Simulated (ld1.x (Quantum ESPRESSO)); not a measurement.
Building the ultrasoft potential for thorium (LDA (PZ), scalar-relativistic).

ld1.x (Quantum ESPRESSO) 7.5 was run on this input:

```
&input
   title='Th', zed=90., rel=1, dft='PZ', iswitch=3,
   config='[Rn] 5f0 6d2 7s2 7p0',
   nld=4, rlderiv=3.90, eminld=-5.0, emaxld=5.0, deld=0.02
 /
 &inputp
   pseudotype=3, tm=.true., lloc=-1, rcloc=1.75,
   nlcc=.true.,
   file_pseudopw='Th.UPF', file_wfcaegen='ae.wfc', file_wfcncgen='nc.wfc', file_beta='beta', file_chi='chi', file_wfcusgen='us.wfc'
 /
8
6S  1  0   2.00   0.00  2.05  2.20  0.0
7S  2  0   2.00   0.00  2.05  2.20  0.0
6P  2  1   6.00   0.00  2.40  3.00  0.0
7P  3  1   0.00   0.00  2.40  3.00  0.0
6D  3  2   2.00   0.00  3.00  3.60  0.0
6D  3  2   0.00   2.25  3.00  3.60  0.0
5F  4  3   0.00   0.00  1.15  1.30  0.0
5F  4  3   0.00   2.70  1.15  1.30  0.0
 &test
   configts(1)='5f0 6s2 6p6 6d2 7s2 7p0'
 /
```

Command:

```bash
ld1.x < Th.in > Th.out
```

The program printed (shortened: banner, matrices, multipoles, cross overlaps and the repeated all-electron block are left out):

```
[... start of the log left out ...]
      Wfc-us  7S rcutus= 2.226  Estimated cut-off energy=    21.40 Ry

      Wfc   6P  rcut= 2.399  Using Troullier-Martins method
      Wfc-us  6P rcutus= 3.005  Estimated cut-off energy=     9.59 Ry

      Wfc   7P  rcut= 2.399  Using Troullier-Martins method
      Wfc-us  7P rcutus= 3.005  Estimated cut-off energy=    17.74 Ry

      Wfc   6D  rcut= 3.005  Using Troullier-Martins method
      Wfc-us  6D rcutus= 3.579  Estimated cut-off energy=     9.04 Ry

      Wfc   6D  rcut= 3.005  Using Troullier-Martins method
      Wfc-us  6D rcutus= 3.579  Estimated cut-off energy=     9.01 Ry

      Wfc   5F  rcut= 1.162  Using Troullier-Martins method
      Wfc-us  5F rcutus= 1.284  Estimated cut-off energy=    93.11 Ry

      Wfc   5F  rcut= 1.162  Using Troullier-Martins method
      Wfc-us  5F rcutus= 1.284  Estimated cut-off energy=   102.84 Ry

     ------------------- End of pseudopotential generation -------------------

     Computing logarithmic derivative in   3.88242

       Warning: n=2, l=1 expected 0 nodes, found 1
       Setting wfc to zero for this iteration
       (This warning will only be printed once per wavefunction)

       Zero norm: self consistency problem; state:  3 (l=  1, j=0.0)

 %%%%%%%%%%%%%%%%%%%%%%%%%%%%%%%%%%%%%%%%%%%%%%%%%%%%%%%%%%%%%%%%%%%%%%%%%%%%%%
     Error in routine chargeps (1):
     negative rho
 %%%%%%%%%%%%%%%%%%%%%%%%%%%%%%%%%%%%%%%%%%%%%%%%%%%%%%%%%%%%%%%%%%%%%%%%%%%%%%

     stopping ...
```

The run stopped because the pseudo-density turned negative during the self-consistent test, most likely because a state had been found with a wrong node count and its wave set to zero before.

The run took about 0.82 s on one core of a shared server CPU.
